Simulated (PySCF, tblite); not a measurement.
C5H12ClNSi2.
Cartesian coordinates in Å at the GFN2-xTB level; atoms count from 1:
```xyz
21
C5H12ClNSi2 angstrom
C      4.096    0.454   -0.700
C      3.311   -0.464   -0.166
C      2.203   -0.184    0.784
Si     0.507   -0.418   -0.052
Cl     0.360   -2.289   -0.820
N     -0.621   -0.414    1.232
C     -1.752    0.093    1.443
C     -2.526    0.959    0.543
Si    -3.686   -0.156   -0.512
H      3.994    1.498   -0.451
H      4.876    0.205   -1.400
H      3.433   -1.505   -0.438
H      2.266   -0.865    1.634
H      2.287    0.833    1.167
H      0.382    0.488   -1.199
H     -2.242   -0.170    2.383
H     -3.127    1.668    1.107
H     -1.863    1.498   -0.131
H     -4.588   -0.868    0.394
H     -2.868   -1.084   -1.285
H     -4.452    0.741   -1.379
```

Jobs on this species (21 atoms, 94 electrons) with PySCF (density fitting). Hardware: one thread, Intel Xeon at 2.50 GHz (x86_64), shared host. Times come from a shared host and carry two figures at best.

```
level and settings                                     work  basis functions  SCF cycles  wall time
     PBE0/pcSseg-1  shieldings, charges and field gradients              234          14    2.6 min
```

Q: Fill in the missing figures.

A: 
